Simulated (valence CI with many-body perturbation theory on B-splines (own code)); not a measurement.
**E1 line list for Bk LXXXV**

Level of theory: configuration interaction combined with many-body perturbation theory (CI+MBPT): three valence electrons over a frozen Dirac-Fock core [Ne], a basis of 11 s, 11 p, 10 d, 8 f, 5 g, 2 h functions for each j, with the one-electron correlation potential Σ1 (screened to all orders), the two-electron term Σ2, the three-electron term Σ3, Breit, model QED; selected single and double excitations, second order for the rest, scaled by the run's own slope (own B-spline code, finite nucleus).

The last digits are not significant, and no measured levels were compared; by estimate large intervals hold to a few tenths of a per cent, small ones and those within an open d or f shell to about a per cent.

Lines 1 to 50 of 585 in falling wavelength, among levels below 53526 × 10³ cm⁻¹, chosen from the strongest by gf and those to the six lowest levels. Wavelengths and rates use the calculated energies. Electric multipoles are in the length gauge, E1 and E2 with the static RPA response of the core. Weak lines are less certain than strong ones. Lines between different terms over intervals too small for the method are left out, as are lines whose strength nearly cancels. The highest levels of a list are the least certain.

Levels are named by their leading jj configuration (3d3/2^4 stands for four electrons in 3d with j = 3/2), which in mixed levels can hold well under half, so a name can repeat and another be missing. Letters in brackets count levels of one name in rising energy.

| λ vac (Å) | Upper | Lower | A (s⁻¹) | log gf | Branch % |
| --- | --- | --- | --- | --- | --- |
| 114.1 | (3s 3p1/2 4p1/2) J=3/2 | (3s 3p1/2 4s) J=3/2 | 1.33e+10 | -0.98 | 0.0 |
| 105.6 | (3s^2 4p1/2) J=1/2 | (3s^2 4s) J=1/2 | 2.85e+10 | -1.02 | 0.0 |
| 93.08 | (3s 3p1/2 4p1/2) J=1/2 [b] | (3s 3p1/2 4s) J=3/2 | 3.70e+10 | -1.02 | 0.0 |
| 56.26 | (3s 3p1/2 3p3/2) J=3/2 [a] | (3s^2 3p3/2) J=3/2 | 3.79e+09 | -2.14 | 1.7 |
| 54.70 | (3p1/2 3d3/2 3d5/2) J=9/2 | (3s 3d3/2 3d5/2) J=7/2 [b] | 2.28e+10 | -0.99 | 2.1 |
| 50.59 | (3s 3p1/2 3d3/2) J=3/2 [a] | (3s 3p1/2 3p3/2) J=3/2 [b] | 1.22e+09 | -2.73 | 0.7 |
| 50.15 | (3s 3p1/2 3p3/2) J=5/2 | (3s^2 3p3/2) J=3/2 | 3.28e+10 | -1.13 | 97.0 |
| 49.95 | (3s 3p1/2 3d5/2) J=7/2 | (3s^2 3d5/2) J=5/2 | 4.83e+10 | -0.84 | 4.8 |
| 48.99 | (3p1/2 3d5/2^2) J=9/2 | (3s 3d5/2^2) J=7/2 | 6.61e+10 | -0.62 | 3.5 |
| 48.55 | (3p1/2 3d3/2 3d5/2) J=9/2 | (3s 3d3/2 3d5/2) J=7/2 [a] | 2.93e+10 | -0.99 | 2.7 |
| 48.01 | (3p1/2 3d5/2^2) J=5/2 | (3s 3d5/2^2) J=3/2 | 5.61e+10 | -0.93 | 2.5 |
| 46.84 | (3p1/2 3p3/2 3d5/2) J=5/2 [a] | (3s 3p3/2 3d5/2) J=3/2 [a] | 4.73e+10 | -1.03 | 0.4 |
| 46.83 | (3p1/2 3p3/2 3d3/2) J=7/2 | (3s 3p3/2 3d3/2) J=7/2 | 3.62e+10 | -1.02 | 0.1 |
| 46.48 | (3s 3p1/2^2) J=1/2 | (3s^2 3p1/2) J=1/2 | 8.51e+10 | -1.26 | 100.0 |
| 46.41 | (3s 3p1/2 3d3/2) J=3/2 [a] | (3s 3p1/2 3p3/2) J=5/2 | 6.66e+09 | -2.07 | 3.9 |
| 46.03 | (3s 3p1/2 3p3/2) J=3/2 [b] | (3s^2 3p3/2) J=3/2 | 5.39e+10 | -1.16 | 1.0 |
| 45.44 | (3p1/2^2 3p3/2) J=3/2 | (3s 3p1/2 3p3/2) J=3/2 [b] | 7.50e+10 | -1.03 | 2.2 |
| 45.37 | (3p1/2 3d5/2^2) J=3/2 | (3s 3d5/2^2) J=5/2 | 8.58e+10 | -0.97 | 3.4 |
| 45.17 | (3s 3p1/2 3d3/2) J=5/2 | (3s 3p1/2 3p3/2) J=3/2 [b] | 2.34e+10 | -1.37 | 40.1 |
| 45.00 | (3p1/2^2 3d5/2) J=5/2 | (3s 3p1/2 3d5/2) J=3/2 | 6.70e+10 | -0.91 | 5.6 |
| 44.61 | (3p1/2 3d5/2^2) J=5/2 | (3s 3d5/2^2) J=5/2 | 6.16e+10 | -0.96 | 2.7 |
| 44.53 | (3p1/2 3d5/2^2) J=7/2 | (3s 3d5/2^2) J=9/2 | 8.46e+10 | -0.70 | 3.7 |
| 44.46 | (3p1/2 3p3/2 3d5/2) J=3/2 [a] | (3s 3p3/2 3d5/2) J=5/2 [a] | 8.21e+10 | -1.01 | 0.5 |
| 44.33 | (3p1/2^2 3d5/2) J=5/2 | (3s 3p1/2 3d5/2) J=5/2 [b] | 6.91e+10 | -0.91 | 5.7 |
| 44.18 | (3p1/2 3d3/2 3d5/2) J=7/2 [b] | (3s 3d3/2 3d5/2) J=9/2 | 7.85e+10 | -0.74 | 0.3 |
| 44.09 | (3p1/2 3p3/2 3d3/2) J=5/2 [a] | (3s 3p3/2 3d3/2) J=5/2 [a] | 6.09e+10 | -0.97 | 0.5 |
| 43.76 | (3p1/2 3p3/2 3d5/2) J=7/2 [b] | (3s 3p3/2 3d5/2) J=7/2 [a] | 4.02e+10 | -1.03 | 0.4 |
| 43.24 | (3p1/2 3d5/2^2) J=9/2 | (3s 3d5/2^2) J=9/2 | 5.45e+10 | -0.82 | 2.9 |
| 43.04 | (3p1/2^2 4s) J=1/2 | (3s 3p1/2 4s) J=3/2 | 1.62e+11 | -1.05 | 0.1 |
| 42.72 | (3s 3p1/2 3p3/2) J=1/2 | (3s^2 3p3/2) J=3/2 | 6.43e+10 | -1.45 | 0.2 |
| 42.47 | (3p1/2 3p3/2 3d5/2) J=5/2 [b] | (3s 3p3/2 3d5/2) J=7/2 [a] | 6.92e+10 | -0.95 | 0.3 |
| 42.46 | (3p1/2 3p3/2^2) J=3/2 | (3s 3p3/2^2) J=5/2 | 1.06e+11 | -0.94 | 0.4 |
| 42.40 | (3p1/2^2 3d3/2) J=3/2 | (3s 3p1/2 3d3/2) J=5/2 | 1.41e+11 | -0.82 | 48.4 |
| 42.17 | (3s 3p1/2 3d3/2) J=3/2 [a] | (3s 3p1/2 3p3/2) J=3/2 [a] | 2.14e+10 | -1.64 | 12.5 |
| 42.17 | (3p1/2^2 3d3/2) J=3/2 | (3p1/2^2 3p3/2) J=3/2 | 9.30e+10 | -1.00 | 31.9 |
| 42.16 | (3p1/2^2 3d5/2) J=5/2 | (3s 3p1/2 3d5/2) J=7/2 | 1.29e+11 | -0.68 | 10.7 |
| 42.14 | (3p1/2 3p3/2 3d5/2) J=7/2 [a] | (3s 3p3/2 3d5/2) J=9/2 | 9.89e+10 | -0.68 | 0.5 |
| 42.03 | (3p1/2^2 3p3/2) J=3/2 | (3s 3p1/2 3p3/2) J=5/2 | 1.17e+11 | -0.91 | 3.4 |
| 41.99 | (3p1/2 3p3/2 3d3/2) J=5/2 [b] | (3s 3p3/2 3d3/2) J=7/2 | 1.05e+11 | -0.78 | 0.3 |
| 41.81 | (3s 3p1/2 3d3/2) J=5/2 | (3s 3p1/2 3p3/2) J=5/2 | 1.77e+10 | -1.56 | 30.3 |
| 41.23 | (3p1/2 3p3/2 3d5/2) J=9/2 | (3s 3p3/2 3d5/2) J=9/2 | 6.93e+10 | -0.75 | 0.8 |
| 39.65 | (3p1/2 3d3/2 3d5/2) J=9/2 | (3p1/2 3p3/2 3d5/2) J=9/2 | 5.59e+10 | -0.88 | 5.1 |
| 39.34 | (3s 3p1/2 3d3/2) J=1/2 | (3s 3p1/2 3p3/2) J=3/2 [b] | 5.15e+09 | -2.62 | 0.0 |
| 38.52 | (3p1/2^2 3p3/2) J=3/2 | (3s 3p1/2 3p3/2) J=3/2 [a] | 1.66e+10 | -1.83 | 0.5 |
| 37.15 | (3s 3p1/2 3d3/2) J=3/2 [b] | (3s 3p1/2 3p3/2) J=3/2 [b] | 2.59e+09 | -2.67 | 0.0 |
| 36.58 | (3s^2 3d3/2) J=3/2 | (3s^2 3p3/2) J=3/2 | 1.97e+08 | -3.80 | 0.0 |
| 34.84 | (3s 3p1/2 3d3/2) J=3/2 [b] | (3s 3p1/2 3p3/2) J=5/2 | 2.45e+10 | -1.75 | 0.0 |
| 34.05 | (3s 3p1/2 3d3/2) J=1/2 | (3s 3p1/2 3p3/2) J=3/2 [a] | 1.09e+10 | -2.42 | 0.0 |
| 32.40 | (3s 3p1/2 3d3/2) J=3/2 [b] | (3s 3p1/2 3p3/2) J=3/2 [a] | 2.87e+08 | -3.74 | 0.0 |
| 23.42 | (3p1/2 3d5/2^2) J=9/2 | (3s 3d3/2 3d5/2) J=7/2 [b] | 1.04e+11 | -1.07 | 5.5 |

Time and hardware: the run behind this needed 51 s of wall time on one thread of Intel Xeon Platinum 8559C (Emerald Rapids). The host was shared with other jobs, which can slow a run.
